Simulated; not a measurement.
Values are calculated unless marked as measured or tabulated.
Species: Cm+. Configuration: [Rn] 5f7 7s2. Level of theory: Dirac Kohn-Sham, PBEsol, spin-unpolarised, spherical densities, finite nucleus; open shells are shared between the two j in proportion to 2j + 1; Fermi nuclear charge, rms radius 5.8153 fm (a radial shooting solver on a logarithmic mesh with Libxc functionals).

Radial electron density D(r) = 4 pi r^2 rho(r):

```
   r/bohr * D(r) (the largest magnitude, 185, reaches the edge; | marks zero)
0.0009876 |       *
 0.001349 |           *
 0.001858 |                 *
 0.002538 |                       *
 0.003496 |                               *
 0.004775 |                                      *
 0.006576 |                                           *
 0.008984 |                                            *
  0.01237 |                                         *
   0.0169 |                                      *
  0.02328 |                                          *
   0.0318 |                                                    *
  0.04379 |                                                      *
  0.05983 |                                              *
  0.08239 |                                               *
   0.1126 |                                                      *
    0.155 |                                         *
   0.2118 |                                  *
   0.2916 |                                      *
   0.3984 |                      *
   0.5487 |             *
   0.7496 |          *
    1.032 |      *
     1.41 |   *
    1.942 | *
    2.653 |*
    3.654 *
    4.991 *
    6.874 *
    9.391 *
```

D(r) has 4 maxima, at r = 0.00816, 0.0395, 0.111, 0.271 bohr, and minima at 0.0170, 0.0696, 0.195 bohr, inside which lie 2.10, 10.85, 30.23 electrons.

Run time: the calculation behind this took 0.2 s on one thread (processor not recorded).
